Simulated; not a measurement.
input.yaml

```yaml
crystal:
  periodic: [false, false, false]
  atoms:
    - { symbol: Ge, position_ang: [0.30469, 0.090606, -0.487462] }
    - { symbol: Ge, position_ang: [1.063949, 0.07679, 2.119209] }
    - { symbol: H, position_ang: [-0.18861, -0.141034, 3.014605] }
    - { symbol: H, position_ang: [2.045385, -1.105217, 2.359478] }
    - { symbol: H, position_ang: [1.759545, 1.40665, 2.534103] }
    - { symbol: H, position_ang: [1.842648, 0.045406, -0.308646] }
    - { symbol: H, position_ang: [-0.521287, 1.067585, 0.385858] }
    - { symbol: F, position_ang: [-0.370119, -1.546883, -0.374645] }
basis:
  gaussian: { orbitals: def2-SVP }
hamiltonian:
  xc: pbe
md:
  timestep: 0.5
  n_steps: 200
  ensemble: nve
  temperature: 300.0
  initial_velocities: maxwell_boltzmann
  seed: 8519
```

Run as:

```bash
$ dft run input.yaml --threads 2 --pin off --max-ram 3072MiB --backend cpu --events-out ev --progress --plain --runs-dir out
```

Hardware: 2 threads of Intel(R) Xeon(R) 6975P-C (Granite Rapids), with other jobs on the host.

Question: Roughly how long does this run take, and how much memory?

Answer: 2.5 min, with a peak of 0.16 GiB, for 201 ionic steps.
